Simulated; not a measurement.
Results of a calculation; reference values are marked as such.
Isoelectronic series with 18 electrons, all held in the configuration [Ar], which need not be the ground one along the series. Level of theory: Dirac Kohn-Sham, PBEsol, spin-unpolarised, spherical densities, finite nucleus; Fermi nuclear charge, rms radius of each element as measured or else 0.836 A^(1/3) + 0.57 fm (a radial shooting solver on a logarithmic mesh with Libxc functionals). Total energies (hartree) and orbital eigenvalues (eV):

ion    E (hartree)      3p3/2      3p1/2      3s1/2
As15+  -2150.10810  -567.2096  -574.3451  -627.0897
Sr20+  -2948.86257  -907.8064  -922.3150  -988.6854
Tc25+  -3881.39919  -1325.485  -1352.041  -1432.468
Cd30+  -4951.53442  -1820.685  -1865.745  -1960.744
I35+   -6163.85654  -2394.004  -2466.215  -2576.398
Ce40+   -7523.8380  -3046.172  -3156.854  -3282.942
Eu45+   -9037.9667  -3778.044  -3941.779  -4084.594
Er50+  -10714.0409  -4590.594  -4825.942  -4986.447
Ta55+  -12561.3507  -5484.911  -5815.316  -5994.603
Pt60+  -14591.0708  -6462.209  -6917.133  -7116.423
Bi65+  -16816.6821  -7523.817  -8140.216  -8360.808
Ra70+  -19254.3861  -8671.194  -9495.429  -9738.497

Time and hardware: 12 timed runs behind this needed 0.05 s of wall time each, on one thread (processor not recorded).
